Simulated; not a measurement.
Calculated with an electronic-structure code (gas phase, PBE0-D4/def2-TZVP geometries, no zero-point term in ΔE). CCSD(T)/CBS adds triple-zeta CCSD(T) − MP2 to the extrapolated MP2 energy (def2 sets, frozen cores). This one scheme is used for every species. Double bonds are as drawn, so ΔE can hold a change between cis and trans. One conformer a species, not always the lowest.

Reaction (formal exchange of groups at a C–C bond): `C/C=[CH]/[AlH2]` + ethane → `CC/C=[CH]/[AlH2]` + CH₄

| species | SCS-MP2/def2-QZVPP energy (Eh) |
| --- | --- |
| `C/C=[CH]/[AlH2]` | -360.26479 |
| `CC` | -79.66948 |
| `CC/C=[CH]/[AlH2]` | -399.50156 |
| CH₄ | -40.43589 |

**Question.** Work out ΔE.

**Answer.** ΔE = (-399.50156) + (-40.43589) − (-360.26479) − (-79.66948) = -0.00318 Eh = -8.3 kJ/mol. CCSD(T)/CBS gives -8.5 kJ/mol.

Largest T1 diagnostic among the species: 0.011.

The D4 term adds −3.7 kJ/mol with B3LYP and −2.3 kJ/mol with PBE0; it sums over pairs of atoms, weighted by their polarisabilities, and B3LYP, whose exchange is more repulsive, gets the larger term. In def2-TZVPP, CCSD(T) changes the Hartree–Fock value by −5.8 kJ/mol (the triples alone add −1.3 kJ/mol) and MP2 changes it by −7.5 kJ/mol.

B3LYP here is the variant with VWN-RPA as its local correlation; programs differ in this.

Wall times of runs on species here (5 to 14 atoms): PBE0-D4/def2-TZVPP single point (4 runs), 0.25 to 3.4 s each on 2 to 4 threads; CCSD(T)/def2-QZVPP single point (2 runs), 4.8 s to 4.8 min each on 2 threads. They ran on Arm Neoverse V1 or Arm Neoverse V2 (where recorded). Some hosts were shared, and the program was a development build.
